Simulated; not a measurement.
A set of 12 reactions (ligand exchange), with CCSD(T)/CBS values in kJ/mol:

```json
{"reaction": "`CSBO` + `N[SiH3]` → `OBN[SiH3]` + CH₃SH", "ΔE": "-46.0"}
{"reaction": "`C[S][Al]([Cl])[Cl]` + H–F → `[F][Al]([Cl])[Cl]` + CH₃SH", "ΔE": "-64.9"}
{"reaction": "`N[SiH](F)BCl` + `[CH3][Al]([CH3])[OH]` → `[CH3][Al]([CH3])[O]BCl` + `N[SiH2]F`", "ΔE": "-190.7"}
{"reaction": "`C[N](C)[Hf]([F])([Cl])[SeH]` + `N=C=O` → `C[N](C)[Hf]([F])([Cl])[N]=C=O` + H₂Se", "ΔE": "-27.9"}
{"reaction": "`C[SiH2]BN` + `C#CS` → `C#CSB[SiH2]C` + NH₃", "ΔE": "66.5"}
{"reaction": "`C[C](=O)[GeH2][F]` + `BCS` → `BC[S][GeH2][F]` + `CC=O`", "ΔE": "-77.1"}
{"reaction": "`N[SiH2][GeH2][SH]` + NH₃ → `N[SiH2][GeH2][NH2]` + H₂S", "ΔE": "54.7"}
{"reaction": "`[CH3][SnH2][CH2]Cl` + `C=N` → `C=[N][SnH2][CH3]` + `CCl`", "ΔE": "-16.9"}
{"reaction": "`[CH3][AlH][S][SiH3]` + HCl → `[CH3][AlH][Cl]` + `[SiH3]S`", "ΔE": "-41.7"}
{"reaction": "`[GeH3][NH]C1=C[SiH2]1` + `CN[SiH2]F` → `C[N]([GeH3])[SiH2]F` + `NC1=C[SiH2]1`", "ΔE": "2.5"}
{"reaction": "`CO[SiH2][SiH2]O` + `S[SiH2]Cl` → `O[SiH2]S[SiH2]Cl` + `CO[SiH3]`", "ΔE": "-93.6"}
{"reaction": "`F[CH2][AlH][SiH3]` + `[SH][GeH3]` → `[SiH3][S][GeH3]` + `F[CH2][AlH2]`", "ΔE": "-54.9"}
```

Isolated molecules relaxed with PBE0-D4/def2-TZVP; ΔE leaves out vibrations. CBS: MP2 limit from def2 TZ/QZ plus the TZ coupled-cluster correction, frozen cores. This one scheme is used for every species. Functionals use def2-TZVPP. B3LYP here is the variant with VWN-RPA as its local correlation; programs differ in this. Elements past krypton have def2 core potentials. For Ge, Hf, Se, Sn outer-core shells are correlated without core-valence functions, which leaves a few kJ/mol of doubt a bond. Scalar relativity is left out up to krypton. Each species was taken in one conformer, which may not be the lowest. Close contacts that the SMILES don't draw, and that count in the energies: Cl···Al 2.55 Å in `[CH3][Al]([CH3])[O]BCl`.

**Question.** Give the mean, mean absolute and largest difference (level minus CCSD(T)/CBS, kJ/mol) for: r2SCAN-D4, ωB97X-V, ωB97M-V, B2PLYP, PBE, r2SCAN, B3LYP, HF/def2-TZVPP, CCSD/def2-TZVPP, CCSD(T)/def2-TZVPP, MP2/def2-QZVPP, SCS-MP2/def2-QZVPP, MP2/CBS(def2), CCSD/CBS(def2). (An estimate is asked.)

**Answer.** Computed: 
```csv
level,mean,mean absolute,largest
r2SCAN-D4,-0.9,3.3,-10.7
ωB97X-V,-0.1,3.5,10.0
ωB97M-V,-1.5,2.9,6.4
B2PLYP,-0.4,4.9,17.2
PBE,4.7,6.9,16.9
r2SCAN,-0.7,3.5,-8.1
B3LYP,2.2,9.6,35.1
HF/def2-TZVPP,-0.9,15.8,82.0
CCSD/def2-TZVPP,0.3,4.9,19.7
CCSD(T)/def2-TZVPP,-0.2,2.3,4.7
MP2/def2-QZVPP,-4.4,6.0,-25.8
SCS-MP2/def2-QZVPP,-3.6,3.8,-8.6
MP2/CBS(def2),-4.1,6.8,-26.9
CCSD/CBS(def2),0.5,3.1,16.5
```

The largest T1 diagnostic in the set is 0.018, for `N=C=O` (customary mark 0.02).

CCSD(T)/CBS is a level of theory with its own doubt, and the functionals carry their triple-zeta basis error, so these figures describe this set and don't rank the functionals.

Wall times of runs on species here (2 to 15 atoms): PBE0-D4/def2-TZVPP single point (46 runs), 0.15 to 17 s each on 2 to 4 threads, plus one NVIDIA H100 GPU for 5 of the runs; B97M-V/def2-TZVPP single point (37 runs), 0.45 to 26 s each on 2 to 4 threads, plus one NVIDIA H100 GPU for 3 of the runs; wB97M-V/def2-TZVPP single point (46 runs), 0.55 to 34 s each on 2 to 4 threads, plus one NVIDIA H100 GPU for 5 of the runs; CCSD(T)/def2-QZVPP single point (12 runs), 0.75 s to 2.2 min each on 2 to 4 threads; MP2/def2-QZVPP single point (33 runs), 3.3 to 47 s each on 2 to 4 threads, plus one NVIDIA H100 GPU for 6 of the runs; PBE0-D4/def2-TZVP vibrational analysis (37 runs), 1.2 s to 4.9 min each on 2 to 4 threads, plus one NVIDIA H100 GPU for 3 of the runs. They ran on various AMD EPYC, Arm Neoverse and Intel Xeon processors (where recorded). Some hosts and some GPUs were shared with other jobs. The program was a development build.
